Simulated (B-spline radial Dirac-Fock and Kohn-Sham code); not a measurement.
Auger decay of the N7 hole in Pa⁵⁺

System: Pa⁵⁺, configuration [Xe] 4f14 5d10 6s2 6p6, inside a Watson sphere of charge -5 and radius 3 Å (a model of the Madelung potential; inside it an electron's potential energy is raised by 24.0 eV).

Input of the calculation (task.json; shells as n, l, electrons):

```json
{"items": [{
  "Z": 91,
  "q": 5,
  "cfg": [[1, 0, 2], [2, 0, 2], [2, 1, 6], [3, 0, 2], [3, 1, 6], [3, 2, 10], [4, 0, 2], [4, 1, 6], [4, 2, 10], [4, 3, 14], [5, 0, 2], [5, 1, 6], [5, 2, 10], [6, 0, 2], [6, 1, 6]],
  "A": 231,
  "rrms": 5.6995,
  "watson": [-5, 3.0],
  "do": ["binding", "quiet", "decay"],
  "holes": ["K", "L1", "L2", "L3", "M1", "M2", "M3", "M4", "M5", "N1", "N2", "N3", "N4", "N5", "N6", "N7"]
}]}
```

Command: `python xray_run.py task.json out`

Calculated with a B-spline atomic structure program, using one-electron (LDA, Dirac) transition rates at Dirac-Fock energies. Kinetic energies are configuration averages from the vacuum level; the two-hole energies are estimated from single-hole states.

```
transition  kinetic energy (eV)  width (meV)  share (%)
   N7-O3O4                 0.79         45.8       28.4
   N7-O3O5                 9.84         53.5       33.2
   N7-O2P1                12.38         1.07        0.7
   N7-O2P3                47.16        0.949        0.6
   N7-O3P1                62.95         5.84        3.6
   N7-O3P2                86.23         2.18        1.4
   N7-O3P3                97.79         6.97        4.3
   N7-O4O4                100.7         1.40        0.9
   N7-O4O5                108.2         14.4        8.9
   N7-O5O5                116.2         11.7        7.3
   N7-O4P1                162.2        0.629        0.4
   N7-O5P1                169.9         1.41        0.9
   N7-O4P2                185.7        0.709        0.4
   N7-O5P2                193.1         1.66        1.0
   N7-O4P3                196.8         3.64        2.3
   N7-O5P3                204.5         8.00        5.0
```

Channels within a few eV of threshold rest on estimated energies and may be closed in reality. The listed channels hold 99 % of the non-radiative rate. Summed by principal shells, of 0.161 eV in all: NOO 78.7 %, NOP 20.7 %, NPP 0.6 %.
